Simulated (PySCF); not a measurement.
Isomers of C7H8FOP.

All values: PBE0/pcSseg-1 (PySCF) at GFN2-xTB geometries, gas phase, one conformer each.

Question: Rank by HOMO energy, lowest first.
A. `[CH:1]#[C:2][CH2:3][P@@:4]1(=[O:5])[CH2:6][CH2:7][CH:8]=[C:9]1[F:10]` with C2–C3–P4–O5 -178°, C3–P4–C6–C7 92°, P4–C6–C7–C8 19°, C6–C7–C8–C9 -14°, C3–P4–C9–C8 -101°
B. `[CH2:1]=[CH:2][C:3]1=[CH:4][P@@H:5](=[O:6])[C:7]([F:8])=[C:9]1[CH3:10]` with C1–C2–C3–C4 -142°
C. `[CH:1]#[C:2][P:3]1[CH2:4][C:5]([F:6])=[C:7]([O:8][CH3:9])[CH2:10]1` with C5–C7–O8–C9 0°, C2–P3–C4–C5 -76°, P3–C4–C5–F6 166°, C5–C7–C10–P3 16°, C2–P3–C10–C7 76°

Answer: A (-7.68 eV), B (-6.90 eV), C (-6.32 eV).

Question: Rank by the highest Hirshfeld charge on any atom, lowest value first.
A. `[CH2:1]=[CH:2][c:3]1[c:4]([O:5][CH3:6])[cH:7][pH:8][c:9]1[F:10]` with C1–C2–C3–C4 180°, C3–C4–O5–C6 179°
B. `[CH:1]#[C:2][CH2:3][P@@:4]1(=[O:5])[CH2:6][CH2:7][CH:8]=[C:9]1[F:10]` with C2–C3–P4–O5 -178°, C3–P4–C6–C7 92°, P4–C6–C7–C8 19°, C6–C7–C8–C9 -14°, C3–P4–C9–C8 -101°
C. `[CH2:1]=[CH:2][C:3]1=[CH:4][P@@H:5](=[O:6])[C:7]([F:8])=[C:9]1[CH3:10]` with C1–C2–C3–C4 -142°
D. `[CH:1]#[C:2][P:3]1[CH2:4][C:5]([F:6])=[C:7]([O:8][CH3:9])[CH2:10]1` with C5–C7–O8–C9 0°, C2–P3–C4–C5 -76°, P3–C4–C5–F6 166°, C5–C7–C10–P3 16°, C2–P3–C10–C7 76°
E. `[CH3:1][P@@H:2](=[O:3])[c:4]1[cH:5][cH:6][c:7]([F:8])[cH:9][cH:10]1` with C1–P2–C4–C5 -116°

Answer: A (+0.125 e), D (+0.198 e), C (+0.395 e), E (+0.413 e), B (+0.429 e).

Question: Rank by the lowest IAO charge on any atom, lowest value first.
A. `[CH2:1]=[CH:2][c:3]1[c:4]([O:5][CH3:6])[cH:7][pH:8][c:9]1[F:10]` with C1–C2–C3–C4 180°, C3–C4–O5–C6 179°
B. `[CH:1]#[C:2][P:3]1[CH2:4][C:5]([F:6])=[C:7]([O:8][CH3:9])[CH2:10]1` with C5–C7–O8–C9 0°, C2–P3–C4–C5 -76°, P3–C4–C5–F6 166°, C5–C7–C10–P3 16°, C2–P3–C10–C7 76°
C. `[CH:1]#[C:2][CH2:3][P@@:4]1(=[O:5])[CH2:6][CH2:7][CH:8]=[C:9]1[F:10]` with C2–C3–P4–O5 -178°, C3–P4–C6–C7 92°, P4–C6–C7–C8 19°, C6–C7–C8–C9 -14°, C3–P4–C9–C8 -101°
D. `[CH3:1][P@@H:2](=[O:3])[c:4]1[cH:5][cH:6][c:7]([F:8])[cH:9][cH:10]1` with C1–P2–C4–C5 -116°

Answer: D (-0.925 e), C (-0.900 e), A (-0.501 e), B (-0.451 e).

All values together:

```csv
SMILES,μ (D),HOMO (eV),LUMO (eV),lowest IAO charge (e),highest IAO charge (e),lowest Hirshfeld charge (e),highest Hirshfeld charge (e)
C=CC1=C[P@@H](=O)C(F)=C1C,5.32,-6.90,-2.38,-0.886 (O),+1.411 (P),-0.391 (O),+0.395 (P)
C#CP1CC(F)=C(OC)C1,0.89,-6.32,-0.19,-0.451 (C),+0.570 (P),-0.122 (C),+0.198 (P)
C=Cc1c(OC)c[pH]c1F,2.75,-6.26,-1.38,-0.501 (C),+0.421 (P),-0.169 (C),+0.125 (P)
C#CC[P@@]1(=O)CCC=C1F,4.70,-7.68,-0.45,-0.900 (O),+1.508 (P),-0.398 (O),+0.429 (P)
C[P@@H](=O)c1ccc(F)cc1,3.51,-7.66,-1.03,-0.925 (O),+1.433 (P),-0.400 (O),+0.413 (P)
```

Conformers: `[CH2:1]=[CH:2][C:3]1=[CH:4][P@@H:5](=[O:6])[C:7]([F:8])=[C:9]1[CH3:10]` with C1–C2–C3–C4 -142°; `[CH:1]#[C:2][P:3]1[CH2:4][C:5]([F:6])=[C:7]([O:8][CH3:9])[CH2:10]1` with C5–C7–O8–C9 0°, C2–P3–C4–C5 -76°, P3–C4–C5–F6 166°, C5–C7–C10–P3 16°, C2–P3–C10–C7 76°; `[CH2:1]=[CH:2][c:3]1[c:4]([O:5][CH3:6])[cH:7][pH:8][c:9]1[F:10]` with C1–C2–C3–C4 180°, C3–C4–O5–C6 179°; `[CH:1]#[C:2][CH2:3][P@@:4]1(=[O:5])[CH2:6][CH2:7][CH:8]=[C:9]1[F:10]` with C2–C3–P4–O5 -178°, C3–P4–C6–C7 92°, P4–C6–C7–C8 19°, C6–C7–C8–C9 -14°, C3–P4–C9–C8 -101°; `[CH3:1][P@@H:2](=[O:3])[c:4]1[cH:5][cH:6][c:7]([F:8])[cH:9][cH:10]1` with C1–P2–C4–C5 -116°.

Run times: 5 timed runs behind this (PBE0/pcSseg-1 NMR shielding; inputs of 18 atoms) took 42 s to 2.1 min of wall time each (median 1.9 min), on one thread of Arm Neoverse V2 (where recorded). Some hosts were shared, so the times are rough.
